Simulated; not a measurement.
The gradient vanishes at this geometry of C3H11Si2.

```xyz
16

C     -1.1796     0.3270    -0.8893
C     -0.3289     1.3695    -0.2755
Si     1.5000     0.7916    -0.2476
C      1.7036    -0.7572     0.7949
Si    -2.0727    -0.9951     0.0400
H     -1.1989     0.3045    -1.9843
H     -0.3415     2.3190    -0.8378
H     -0.6039     1.5840     0.7707
H      1.9302     0.5349    -1.6590
H      2.3444     1.9035     0.3054
H      2.7589    -1.0630     0.8317
H      1.1211    -1.5916     0.3795
H      1.3648    -0.5829     1.8266
H     -2.1193    -0.6346     1.4935
H     -3.4700    -1.1696    -0.4748
H     -1.4080    -2.3398    -0.0739
```
Charge 0, spin multiplicity 2.

Task: A frequency calculation with PBE-D3(BJ)/def2-TZVP, unrestricted follows. What does it show?

Result: Minimum. Harmonic wavenumbers (cm⁻¹): 51, 67, 83, 154, 176, 213, 271, 465, 483, 564, 609, 614 (the lowest ones). The finite-difference Hessian keeps the D3 coordination weights fixed. Another start of this set ends 19.4 kcal/mol lower at this level (C[SiH]C[SiH2]C; C1). At this point <S²> = 0.75.
